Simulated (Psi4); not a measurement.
CH$_{6}$FNOSi$_{2}$ (SMILES CN1[SiH2]O[Si@@H]1F), singlet, at a GFN2-xTB geometry. Base run: Psi4 1.11 with CAM-B3LYP/6-311++G**.

The Psi4 input:
```
memory 2 GB

molecule {
0 1
  C     2.09366492    0.63765635   -0.74501787
  N     0.80812846    0.35941431   -0.15905604
  Si   -0.00248077    0.86473669    1.30850757
  O    -1.32565918    0.04485397    0.70879612
  Si   -0.64460491   -0.40093479   -0.72263438
  F    -0.52320214   -1.99095079   -0.84463593
  H     2.07223968    1.54471521   -1.35822020
  H     2.40383403   -0.19571676   -1.37607881
  H     2.83259453    0.77543640    0.04432390
  H    -0.31682906    2.28128338    1.37297970
  H     0.50608952    0.23087908    2.51058442
  H    -1.34352528    0.08806308   -1.88095955
}

set basis 6-311++g**

energy('cam-b3lyp')
print_variables()
```

Variants of this job, named by their change:

| change | ΔE vs base (mEh) | basis functions | orbitals kept | dipole (D) | SCF cycles |
|---|---|---|---|---|---|
| base | 0.000 | 190 | 190 | 3.04 | 9 |
| s_orthogonalization = symmetric | 0.000 | 190 | 190 | 3.04 | 9 |
| s_tolerance = 1e-2 (with s_orthogonalization canonical) | 5.825 | 190 | 172 | 3.13 | 9 |
| s_orthogonalization = partialcholesky | 0.000 | 190 | 190 | 3.04 | 9 |
| s_tolerance = 1e-3 (with s_orthogonalization canonical) | 0.438 | 190 | 186 | 3.05 | 9 |
| s_tolerance = 1e-6 (with s_orthogonalization canonical) | 0.000 | 190 | 190 | 3.04 | 9 |
| s_tolerance = 1e-4 (with s_orthogonalization canonical) | 0.000 | 190 | 190 | 3.04 | 9 |
| puream = off | -3.667 | 196 | 196 | 3.04 | 9 |
| s_tolerance = 1e-5 (with s_orthogonalization canonical) | 0.000 | 190 | 190 | 3.04 | 9 |
